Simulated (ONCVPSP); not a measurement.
**Configuration tests for Cm (ONCV)**

ONCVPSP 4.0.1 input, shortened (lines: element, Z, core and valence counts, functional; n l f; lmax; l rc ep ncon nbas qcut; lloc lpopt rc5 dvloc0; l nproj debl; icmod fcfact rcfact), LDA (Perdew-Wang 92), scalar-relativistic:

```
  Cm 96.00   13    5  -001012      upf
    1    0    2.00
    2    0    2.00
    2    1    6.00
    3    0    2.00
    3    1    6.00
    3    2   10.00
    4    0    2.00
    4    1    6.00
    4    2   10.00
    4    3   14.00
    5    0    2.00
    5    1    6.00
    5    2   10.00
    5    3    7.00
    6    0    2.00
    6    1    6.00
    6    2    1.00
    7    0    2.00
    3
    0    2.55    0.00    4    9    4.10
    1    2.05    0.00    3    6    5.70
    2    4.00    0.00    4    8    3.40
    3    1.35    0.00    4    8   11.10
    4    5    0.90    0.00
    0    3    3.70
    1    1    2.90
    2    3    2.00
    3    2    2.90
    1    0.40    0.00
```

Energies are relative to the spin-unpolarised reference configuration 5f7 6s2 6p6 6d1 7s2; without spin polarisation the order of configurations can differ from experiment. Not all tests gave a result: 1 of 4 tests not solved or not reliable.

```csv
valence configuration,charge,ΔE all-electron (eV),error AE − PS (meV)
5f7 6s2 6p6 6d1 7s1,+1,7.379,-6.6
5f7 6s2 6p6 6d1 7s0,+2,20.519,-25
5f6 6s2 6p6 6d2 7s1,+1,14.154,-124
```

Levels in the configuration 5f6 6s2 6p6 6d2 7s1:

| level | all-electron (eV) | pseudo (eV) |
| --- | --- | --- |
| 5f | -17.351 | -17.602 |
| 6s | -66.197 | -66.922 |
| 6p | -35.138 | -35.295 |
| 6d | -9.203 | -9.132 |
| 7s | -10.796 | -10.876 |

Note: ghosts flagged at negative energy: s at -287.1 eV, p at -292.5 eV, d at -542.2 eV; GHOST(+) flagged for d at 135.6 eV, s at 167.6 eV. A true bound ghost makes a file unfit for plane-wave use.

Timing: the ONCVPSP run behind this took 9.1 s on one thread (processor not recorded).
